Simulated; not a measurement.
Reactions of CH5FSeSi, SMILES `FC[Se][SiH3]`.

Program: an electronic-structure code. Geometries: PBE0-D4/def2-TZVP. ΔE: electronic, gas phase. CBS: MP2 limit from def2 TZ/QZ plus the TZ coupled-cluster correction, frozen cores. This one scheme is used for every species. Double bonds are as drawn, so ΔE can hold a change between cis and trans. For As, Ge, Se outer-core shells are correlated without core-valence functions, which leaves a few kJ/mol of doubt a bond. Scalar relativity is left out up to krypton. One conformer a species, not always the lowest. Close contacts that the SMILES don't draw, and that count in the energies: Al···F 2.01 Å in `FC[Se][AlH2]`.

(1) Order these by ΔE at CCSD(T)/CBS, lowest first. (Best estimate.)
A. `FC[Se][SiH3]` + `S=C[SiH2]S` → `[SiH3][SeH]` + `FCC(=S)[SiH2]S`
B. `FC[Se][SiH3]` + `C/C=[N]\[GeH3]` → `[SiH3][Se][GeH3]` + `C/C=N/CF`
C. `FC[Se][SiH3]` + `BNC(C)O` → `CC(O)N[SiH3]` + `B[Se]CF`
D. `FC[Se][SiH3]` + `[AlH2][O][SiH3]` → `FC[Se][AlH2]` + `[SiH3]O[SiH3]`
E. `FC[Se][SiH3]` + CH₄ → `CC[Se][SiH3]` + H–F
F. `FC[Se][SiH3]` + `OC[AsH2]` → `OC[Se]CF` + `[SiH3][AsH2]`

Largest T1 diagnostic: 0.015, for `FCC(=S)[SiH2]S`.

## Answers

(1) B (-19.6 kcal/mol), E (-12.1 kcal/mol), A (-7.2 kcal/mol), D (-2.8 kcal/mol), F (+3.2 kcal/mol), C (+17.3 kcal/mol).

Wall-clock times of runs on species here (2 to 14 atoms): PBE0-D4/def2-TZVP relaxation (19 runs), 0.76 s to 2.1 min each; PBE0-D4/def2-TZVP vibrational analysis (12 runs), 1.2 s to 3.2 min each. They ran on 2 to 4 threads of various AMD EPYC, Arm Neoverse and Intel Xeon processors (where recorded). Some hosts were shared, and the program was a development build.
